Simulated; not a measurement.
Gas-phase electronic energies from the program, PBE0-D4/def2-TZVP geometries. CCSD(T)/CBS is the MP2 limit (def2-TZVPP, def2-QZVPP) plus CCSD(T) − MP2 in def2-TZVPP, frozen cores. This one scheme is used for every species. DFT in def2-TZVPP. B3LYP here is the variant with VWN-RPA as its local correlation; programs differ in this. Each species was taken in one conformer, which may not be the lowest.

`CO[SiH](C)[SiH3]` + NH₃ → `CO[SiH](N)[SiH3]` + CH₄  (ligand exchange at the Si–C bond)

```
             level  ΔE (kJ/mol)  difference from CCSD(T)/CBS
            PBE-D4        -62.5                          2.7
          B3LYP-D4        -68.6                         -3.4
           ωB97X-V        -66.0                         -0.8
           ωB97M-V        -66.9                         -1.7
            B2PLYP        -68.3                         -3.1
              PBE0        -62.7                          2.5
             B3LYP        -67.8                         -2.6
     HF/def2-TZVPP        -70.7                         -5.5
    MP2/def2-TZVPP        -66.8                         -1.6
SCS-MP2/def2-TZVPP        -67.3                         -2.1
   CCSD/def2-TZVPP        -65.0                          0.2
     HF/def2-QZVPP        -71.0                         -5.8
    MP2/def2-QZVPP        -67.1                         -1.9
SCS-MP2/def2-QZVPP        -67.6                         -2.4
     MP2/CBS(def2)        -67.1                         -1.9
    CCSD/CBS(def2)        -65.4                         -0.2
       CCSD(T)/CBS        -65.2                            0
```

Largest T1 diagnostic among the species: 0.012.

In def2-TZVPP, CCSD(T) changes the Hartree–Fock value by +5.9 kJ/mol (the triples alone add +0.2 kJ/mol) and MP2 changes it by +3.9 kJ/mol.

CCSD(T)/CBS has its own doubt, a few kJ/mol and more with outer-core shells, so smaller differences from it don't rank the levels.

Wall times of runs on species here (4 to 15 atoms): B97M-V/def2-TZVPP single point (2 runs), 1 to 1.2 s each on 2 threads; PBE-D4/def2-TZVPP single point (4 runs), 0.3 to 4.6 s each on 2 threads, plus one NVIDIA H100 GPU for 2 of the runs; PBE0-D4/def2-TZVP vibrational analysis (2 runs), 1.7 to 7.5 s each on 2 threads; PBE0-D4/def2-TZVP relaxation (4 runs), 0.85 to 40 s each on 2 threads, plus one NVIDIA H100 GPU for 2 of the runs. The processor was AMD EPYC 7R13 (where recorded). Some hosts and some GPUs were shared with other jobs. The program was a development build.
